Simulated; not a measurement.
Values are calculated unless marked as measured or tabulated.
Exchange energies: the exact (Fock) value of the Kohn-Sham orbitals and density-functional approximations, as 100 (|E| - |E exact|)/|E exact|, negative where the magnitude is too small. Species: Bh [Rn] 5f14 6d5 7s2; Rb25+ [Ne] 3s2; B+ [He] 2s2; O+ [He] 2s2 2p3; Ra [Rn] 7s2. Level of theory: non-relativistic Kohn-Sham, exchange-only B88, spin-polarised, spherical densities, point nucleus (a radial shooting solver on a logarithmic mesh with Libxc functionals). Every spin shell is full or empty, so the densities are truly spherical. Functionals are evaluated on that one density, not self-consistently.

functional             Bh     Rb25+        B+        O+        Ra
exact (hartree)  -553.015  -62.6484  -3.48215  -7.88244  -401.264
LDA                 -3.33     -7.71    -12.96    -10.38     -3.69
PBE                 -0.33     -0.58     -0.96     -0.77     -0.37
RPBE                -0.24     -0.04     +0.64     +0.28     -0.27
WC                  -0.55     -1.56     -3.04     -2.31     -0.63
AM05                -3.18     -6.74    -10.20     -8.54     -3.51
SOGGA               -1.60     -3.45     -5.45     -4.48     -1.78
B86b                -0.03     +0.03     -0.09     -0.02     -0.04
G96                 +0.47     +0.12     -0.16     -0.05     +0.43
APBE                +0.18     +0.51     +0.63     +0.59     +0.19
TPSS                -0.50     +0.08     +0.50     +0.37     -0.49
SCAN                -0.03     +0.16     -0.26     +0.09     0.00
MS2                 -0.69     -0.08     +0.59     +0.36     -0.71
TASK                -1.62     -3.16     -2.47     -2.56     -1.80
MVS                 +0.02     -0.47     -0.46     -0.23     +0.02

Time and hardware: 5 timed runs behind this needed 0.13 to 0.52 s of wall time each (median 0.15 s), on one thread (processor not recorded).
